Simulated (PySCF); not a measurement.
# Electron correlation in V⁺ (vanadium, charge +1)

[Ar] 3d3 4p1, one real determinant (an excited configuration). Computed with PySCF 2.14 in dyall-av2z (16s12p7d2f, 101 functions), with the spin-free X2C one-electron Hamiltonian (Gaussian nucleus). Frozen: [Ar]; 4 electrons correlated; the 25 highest virtual orbitals of each spin left out.

```json
{"level": "CCSD", "correlation energy (mhartree)": "-28.71"}
{"level": "(T)", "correlation energy (mhartree)": "-0.74"}
{"level": "CCSD(T)", "correlation energy (mhartree)": "-29.45"}
```

Diagnostics: T1 = 0.010, D1 = 0.0226, largest double amplitude 0.080.

The real determinant used has ⟨L²⟩ near 14 against 20 for a pure G term, so it mixes terms.

Cost of the coupled-cluster step: of the order of 16 core-seconds, for 4 correlated electrons.

The reference is one real determinant that mixes LS terms of this configuration.
